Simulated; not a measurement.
Results of a calculation; reference values are marked as such.
Question: These are the eigenvalues of the occupied orbitals of an atom or ion with whole-number occupations (eV). Level of theory: Dirac Kohn-Sham, relativistic LDA (MacDonald-Vosko exchange, VWN5 correlation), spin-unpolarised, spherical densities, finite nucleus; Fermi nuclear charge, rms radius of each element as measured or else 0.836 A^(1/3) + 0.57 fm (a radial shooting solver on a logarithmic mesh with Libxc functionals).

orbital  eigenvalue
1s1/2     -113613.5
2s1/2     -22665.38
2p1/2     -21942.62
2p3/2     -18373.97
3s1/2     -7072.773
3p1/2     -6742.902
3p3/2     -5911.529
3d3/2     -5383.968
3d5/2     -5212.921
4s1/2     -2990.147
4p1/2     -2841.921
4p3/2     -2589.925
4d3/2     -2355.096
4d5/2     -2304.560
4f5/2     -2016.303

Which element is it, and in what charge state? The configuration may be excited. Open shells, if any, fill j = l - 1/2 first.

Answer: Z = 91, protactinium, charge +43: Pa43+ in [Kr] 4d10 4f2. The list shows which subshells hold electrons but not how many an open one holds; the 1s level, -4175.2 hartree, gives Z - s = 91.4 by -(Z - s)^2/2, which with screening and relativity narrows Z to a few neighbours, and the depths of the outer levels then fix element, charge and occupations together.

Time and hardware: the calculation behind this took 0.1 s of wall time on one thread (processor not recorded).
